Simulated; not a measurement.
Question: Charge is removed step by step from the 4p3/2 level of Sn, starting from [Ar] 3d10 4s2 4p(1/2: 2, 3/2: 4) 4d10 5s2 5p2. Calculated with a radial shooting solver on a logarithmic mesh with Libxc functionals: Dirac Kohn-Sham, BLYP, spin-unpolarised, spherical densities, point nucleus; open shells fill j = l - 1/2 first. At the starting occupation the eigenvalue is -86.685 eV. Estimate the energy to remove one whole electron from this level, the eigenvalue at the end, and how far E(n) bends from a straight line.

Answer: Delta-SCF 94.504 eV; final eigenvalue -102.71 eV; the deviation from the straight line is -2.006 eV at 0.5 electron removed, the largest on the grid computed. Slater's transition state (half an electron removed) gives 94.409 eV. Integrating minus the eigenvalue over the occupation (Janak's theorem) gives 94.504 eV. The mean slope of the eigenvalue, de/dn, is 16.0 eV per electron.

Time and hardware: 9 timed runs behind this took 0.14 to 0.15 s of wall time each (median 0.14 s), on one thread (processor not recorded).
